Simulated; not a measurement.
Input: A basis named .json is the Basis Set Exchange file of that set.

Input:
```yaml
crystal:
  periodic: [false, false, false]
  atoms:
    - {symbol: Se, position_ang: [-0.00000000, -0.00000000, -0.04223725]}
    - {symbol: H, position_ang: [0.00000000, 0.00000000, 1.43606647]}
basis:
  gaussian:
    orbitals: def2-QZVPP.json
hamiltonian:
  xc: {name: PBE0}
total_charge: -1
```

Q: Predict the final energy.

A: -2401.95826 Eh (PBE0/def2-QZVPP). The basis has 119 functions.
